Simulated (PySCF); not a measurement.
C3H9NSi, SMILES [SiH3][C@H]1CCN1.

The structure is a stationary point at PBE0-D3(BJ)/def2-SVP. The structure was generated by enumeration; whether it is a known compound was not checked.

Vertical ionisation energy (IE) and electron affinity (EA) in eV. Rows of orbital energies are one-electron estimates. Where ΔSCF, EOM or ADC give a negative EA the extra electron is unbound and the value depends on the basis.

```
level                                          IE     EA
-------------------------------------------  ----  -----
−ε(HOMO), −ε(LUMO), ωB97X/def2-TZVP (PySCF)  8.86  -2.70
−ε(HOMO), −ε(LUMO), PBE/def2-TZVP (PySCF)    5.09   0.08
```
